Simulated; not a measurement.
The radon ion Rn4+, 82 electrons, occupied as [Hg] 6p2. Method: Dirac Kohn-Sham, PBE, spin-unpolarised, spherical densities, point nucleus; open shells are shared between the two j in proportion to 2j + 1; speed of light set to 205.554 atomic units (1.5 times the physical value, a model run); computed with a radial shooting solver on a logarithmic mesh with Libxc functionals.

Spin-orbit splittings of the eigenvalues, e(l+1/2) - e(l-1/2), with zeta = 2 splitting/(2l+1) and mean radii in bohr:

| shell | occ. | splitting (eV) | zeta (eV) | <r> j=l-1/2 | <r> j=l+1/2 |
|---|---|---|---|---|---|
| 2p | 6 | 1036 | 690.3 | 0.05755 | 0.06148 |
| 3p | 6 | 231.9 | 154.6 | 0.1663 | 0.1733 |
| 3d | 10 | 57.11 | 22.84 | 0.1504 | 0.1526 |
| 4p | 6 | 57.75 | 38.50 | 0.3824 | 0.3968 |
| 4d | 10 | ? | ? | 0.3974 | 0.4022 |
| 4f | 14 | 3.251 | 0.9289 | 0.4011 | 0.4036 |
| 5p | 6 | 12.09 | 8.060 | 0.8670 | 0.9009 |
| 5d | 10 | 2.004 | 0.8017 | 1.050 | 1.064 |
| 6p | 2 | 1.981 | 1.321 | 2.070 | 2.145 |

Estimate the 4d splitting.

Answer. 12.72 eV (zeta = 5.087 eV).

Timing: the run behind this took 0.24 s on one thread (processor not recorded).
